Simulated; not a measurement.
The multiplicity was assumed; other spin states weren't computed.

B3LYP has the VWN-RPA correlation part, as in Gaussian. 

The numbers are results of B3LYP-D3(BJ)/def2-SVP // PBE-D3(BJ)/def2-SVP run with an electronic-structure code, not measurements.

Input:
```yaml
crystal:
  periodic: [false, false, false]
  atoms:
    - { symbol: Cr, position_ang: [0.000004, 0.000002, -0.000929] }
    - { symbol: N, position_ang: [1.982769, -0.000416, -0.000137] }
    - { symbol: N, position_ang: [2.399984, 2.398974, 0.00027] }
    - { symbol: C, position_ang: [2.789879, 1.128471, 0.000455] }
    - { symbol: C, position_ang: [2.7894, -1.12964, 0.000375] }
    - { symbol: C, position_ang: [4.190085, 0.708489, 0.001466] }
    - { symbol: C, position_ang: [4.189788, -0.710251, 0.001418] }
    - { symbol: C, position_ang: [5.390898, 1.433273, 0.00257] }
    - { symbol: C, position_ang: [5.390293, -1.435546, 0.002446] }
    - { symbol: C, position_ang: [6.590627, 0.706258, 0.003621] }
    - { symbol: C, position_ang: [6.590332, -0.709039, 0.003577] }
    - { symbol: H, position_ang: [5.376362, 2.532858, 0.002632] }
    - { symbol: H, position_ang: [5.375271, -2.535123, 0.002426] }
    - { symbol: H, position_ang: [7.551591, 1.242796, 0.00454] }
    - { symbol: H, position_ang: [7.551072, -1.245978, 0.004463] }
    - { symbol: N, position_ang: [0.00042, 1.982767, -0.000463] }
    - { symbol: N, position_ang: [-2.398969, 2.399987, -0.000664] }
    - { symbol: C, position_ang: [-1.128464, 2.789876, -0.000539] }
    - { symbol: C, position_ang: [1.129645, 2.789401, -0.000189] }
    - { symbol: C, position_ang: [-0.708489, 4.190083, -0.000437] }
    - { symbol: C, position_ang: [0.71025, 4.189788, -0.000287] }
    - { symbol: C, position_ang: [-1.433277, 5.390893, -0.000498] }
    - { symbol: C, position_ang: [1.435543, 5.390294, -0.000241] }
    - { symbol: C, position_ang: [-0.706264, 6.590623, -0.000459] }
    - { symbol: C, position_ang: [0.709034, 6.590331, -0.000351] }
    - { symbol: H, position_ang: [-2.532863, 5.376352, -0.000581] }
    - { symbol: H, position_ang: [2.535121, 5.375268, -0.000142] }
    - { symbol: H, position_ang: [-1.242804, 7.551586, -0.000517] }
    - { symbol: H, position_ang: [1.245971, 7.551072, -0.000353] }
    - { symbol: N, position_ang: [-1.982761, 0.000424, -0.001336] }
    - { symbol: N, position_ang: [-2.399981, -2.398967, -0.00187] }
    - { symbol: C, position_ang: [-2.78987, -1.128461, -0.001706] }
    - { symbol: C, position_ang: [-2.789395, 1.129649, -0.000975] }
    - { symbol: C, position_ang: [-4.19008, -0.708479, -0.001628] }
    - { symbol: C, position_ang: [-4.18978, 0.71026, -0.001042] }
    - { symbol: C, position_ang: [-5.390889, -1.433269, -0.00186] }
    - { symbol: C, position_ang: [-5.390287, 1.435551, -0.000557] }
    - { symbol: C, position_ang: [-6.590622, -0.706258, -0.001405] }
    - { symbol: C, position_ang: [-6.590323, 0.709039, -0.000741] }
    - { symbol: H, position_ang: [-5.376336, -2.532853, -0.002322] }
    - { symbol: H, position_ang: [-5.375287, 2.53513, -0.000024] }
    - { symbol: H, position_ang: [-7.551586, -1.242797, -0.001533] }
    - { symbol: H, position_ang: [-7.551059, 1.245983, -0.000319] }
    - { symbol: N, position_ang: [-0.000414, -1.982764, -0.001135] }
    - { symbol: N, position_ang: [2.398976, -2.399982, 0.000136] }
    - { symbol: C, position_ang: [1.128472, -2.789874, -0.000536] }
    - { symbol: C, position_ang: [-1.12964, -2.789394, -0.001517] }
    - { symbol: C, position_ang: [0.70849, -4.190083, -0.000512] }
    - { symbol: C, position_ang: [-0.71025, -4.189782, -0.001161] }
    - { symbol: C, position_ang: [1.433275, -5.390896, 0.000218] }
    - { symbol: C, position_ang: [-1.435543, -5.390289, -0.001112] }
    - { symbol: C, position_ang: [0.706261, -6.590626, 0.000296] }
    - { symbol: C, position_ang: [-0.709036, -6.590327, -0.00035] }
    - { symbol: H, position_ang: [2.53286, -5.376351, 0.000769] }
    - { symbol: H, position_ang: [-2.535121, -5.375279, -0.001573] }
    - { symbol: H, position_ang: [1.242796, -7.551591, 0.000935] }
    - { symbol: H, position_ang: [-1.245977, -7.551065, -0.000211] }
basis:
  gaussian: { orbitals: def2-svp }
hamiltonian:
  xc: b3lyp
  dispersion: d3bj
output:
  orbitals: { seedname: orb }
  forces: true
scf:
  lower_state_search: light
magnetization:
  spin_polarized: true
  initial_magnetization: 4
```

Output:

```
Functional definition: B3LYP
7007 factors; integrals over basis functions are off by at most 1.6e-3 eV
mean field evaluation 1: about -73712.8396 eV, gradient 8.8e1 eV
mean field evaluation 2: about -73567.2317 eV, gradient 1.6e2 eV
mean field evaluation 4: about -73618.0090 eV, gradient 1.8e2 eV
mean field evaluation 8: about -73752.9360 eV, gradient 3.4e0 eV
mean field evaluation 16: about -73754.8587 eV, gradient 2.6e-5 eV
mean field -73754.85868470 eV, -2710.4410638239 hartree, gradient 2.6e-5 eV, S^2 6.026007; 2 other end points of the search recorded, 0 dependent functions left out
reference -73754.85932171 eV, -2710.4410872338 hartree; 146, 142 occupied and 525, 529 virtual orbitals, 7007 factors
Total energy: -73759.48779610 eV, -2710.6111805301 hartree
Atom 0 at     0.000004     0.000002    -0.000929 Å, force     0.000000     0.000004    -0.000008 eV/Å
Atom 1 at     1.982769    -0.000416    -0.000137 Å, force     0.805331    -0.000121     0.000485 eV/Å
Atom 2 at     2.399984     2.398974     0.000270 Å, force    -0.267170    -0.267080    -0.000024 eV/Å
Atom 3 at     2.789879     1.128471     0.000455 Å, force    -0.207623    -0.071266    -0.000123 eV/Å
Atom 4 at     2.789400    -1.129640     0.000375 Å, force    -0.207379     0.071248    -0.000084 eV/Å
Atom 5 at     4.190085     0.708489     0.001466 Å, force     0.130846    -0.122222     0.000194 eV/Å
Atom 6 at     4.189788    -0.710251     0.001418 Å, force     0.130744     0.122189     0.000069 eV/Å
Atom 7 at     5.390898     1.433273     0.002570 Å, force     0.016073    -0.040073    -0.000118 eV/Å
Atom 8 at     5.390293    -1.435546     0.002446 Å, force     0.016042     0.040171     0.000175 eV/Å
Atom 9 at     6.590627     0.706258     0.003621 Å, force    -0.038908     0.038869     0.000054 eV/Å
Atom 10 at     6.590332    -0.709039     0.003577 Å, force    -0.039045    -0.038885    -0.000207 eV/Å
Atom 11 at     5.376362     2.532858     0.002632 Å, force     0.013137    -0.288328    -0.000018 eV/Å
Atom 12 at     5.375271    -2.535123     0.002426 Å, force     0.013352     0.288269     0.000001 eV/Å
Atom 13 at     7.551591     1.242796     0.004540 Å, force    -0.241991    -0.136143    -0.000265 eV/Å
Atom 14 at     7.551072    -1.245978     0.004463 Å, force    -0.241947     0.136230    -0.000278 eV/Å
Atom 15 at     0.000420     1.982767    -0.000463 Å, force     0.000187     0.805342     0.000156 eV/Å
Atom 16 at    -2.398969     2.399987    -0.000664 Å, force     0.267108    -0.267187    -0.000115 eV/Å
Atom 17 at    -1.128464     2.789876    -0.000539 Å, force     0.071158    -0.207558    -0.000054 eV/Å
Atom 18 at     1.129645     2.789401    -0.000189 Å, force    -0.071358    -0.207441    -0.000067 eV/Å
Atom 19 at    -0.708489     4.190083    -0.000437 Å, force     0.122288     0.130788    -0.000016 eV/Å
Atom 20 at     0.710250     4.189788    -0.000287 Å, force    -0.122115     0.130749     0.000086 eV/Å
Atom 21 at    -1.433277     5.390893    -0.000498 Å, force     0.040039     0.016080    -0.000019 eV/Å
Atom 22 at     1.435543     5.390294    -0.000241 Å, force    -0.040112     0.016003     0.000012 eV/Å
Atom 23 at    -0.706264     6.590623    -0.000459 Å, force    -0.038844    -0.038884     0.000006 eV/Å
Atom 24 at     0.709034     6.590331    -0.000351 Å, force     0.038847    -0.039017     0.000031 eV/Å
Atom 25 at    -2.532863     5.376352    -0.000581 Å, force     0.288366     0.013148    -0.000014 eV/Å
Atom 26 at     2.535121     5.375268    -0.000142 Å, force    -0.288302     0.013384    -0.000002 eV/Å
Atom 27 at    -1.242804     7.551586    -0.000517 Å, force     0.136144    -0.241978     0.000002 eV/Å
Atom 28 at     1.245971     7.551072    -0.000353 Å, force    -0.136228    -0.241930     0.000038 eV/Å
Atom 29 at    -1.982761     0.000424    -0.001336 Å, force    -0.805350     0.000128    -0.000027 eV/Å
Atom 30 at    -2.399981    -2.398967    -0.001870 Å, force     0.267268     0.267145     0.000199 eV/Å
Atom 31 at    -2.789870    -1.128461    -0.001706 Å, force     0.207487     0.071205     0.000057 eV/Å
Atom 32 at    -2.789395     1.129649    -0.000975 Å, force     0.207492    -0.071346    -0.000018 eV/Å
Atom 33 at    -4.190080    -0.708479    -0.001628 Å, force    -0.130694     0.122182     0.000122 eV/Å
Atom 34 at    -4.189780     0.710260    -0.001042 Å, force    -0.130849    -0.122179    -0.000097 eV/Å
Atom 35 at    -5.390889    -1.433269    -0.001860 Å, force    -0.016064     0.040124     0.000263 eV/Å
Atom 36 at    -5.390287     1.435551    -0.000557 Å, force    -0.016123    -0.040119    -0.000200 eV/Å
Atom 37 at    -6.590622    -0.706258    -0.001405 Å, force     0.038981    -0.038875    -0.000076 eV/Å
Atom 38 at    -6.590323     0.709039    -0.000741 Å, force     0.039006     0.038878     0.000133 eV/Å
Atom 39 at    -5.376336    -2.532853    -0.002322 Å, force    -0.013196     0.288303     0.000121 eV/Å
Atom 40 at    -5.375287     2.535130    -0.000024 Å, force    -0.013265    -0.288337    -0.000198 eV/Å
Atom 41 at    -7.551586    -1.242797    -0.001533 Å, force     0.241995     0.136153     0.000009 eV/Å
Atom 42 at    -7.551059     1.245983    -0.000319 Å, force     0.241884    -0.136240    -0.000206 eV/Å
Atom 43 at    -0.000414    -1.982764    -0.001135 Å, force    -0.000145    -0.805310     0.000080 eV/Å
Atom 44 at     2.398976    -2.399982     0.000136 Å, force    -0.267144     0.267246    -0.000091 eV/Å
Atom 45 at     1.128472    -2.789874    -0.000536 Å, force    -0.071240     0.207526     0.000126 eV/Å
Atom 46 at    -1.129640    -2.789394    -0.001517 Å, force     0.071295     0.207404     0.000173 eV/Å
Atom 47 at     0.708490    -4.190083    -0.000512 Å, force    -0.122251    -0.130742    -0.000019 eV/Å
Atom 48 at    -0.710250    -4.189782    -0.001161 Å, force     0.122163    -0.130819     0.000073 eV/Å
Atom 49 at     1.433275    -5.390896     0.000218 Å, force    -0.040069    -0.016018    -0.000052 eV/Å
Atom 50 at    -1.435543    -5.390289    -0.001112 Å, force     0.040112    -0.016045     0.000190 eV/Å
Atom 51 at     0.706261    -6.590626     0.000296 Å, force     0.038843     0.038956     0.000118 eV/Å
Atom 52 at    -0.709036    -6.590327    -0.000350 Å, force    -0.038840     0.039015    -0.000140 eV/Å
Atom 53 at     2.532860    -5.376351     0.000769 Å, force    -0.288334    -0.013175    -0.000166 eV/Å
Atom 54 at    -2.535121    -5.375279    -0.001573 Å, force     0.288302    -0.013300     0.000107 eV/Å
Atom 55 at     1.242796    -7.551591     0.000935 Å, force    -0.136124     0.241974    -0.000255 eV/Å
Atom 56 at    -1.245977    -7.551065    -0.000211 Å, force     0.136218     0.241908    -0.000122 eV/Å
Dipole moment:    -0.000008    -0.000005     0.000379 e Å
```

Cost: very roughly 17 core-minutes.
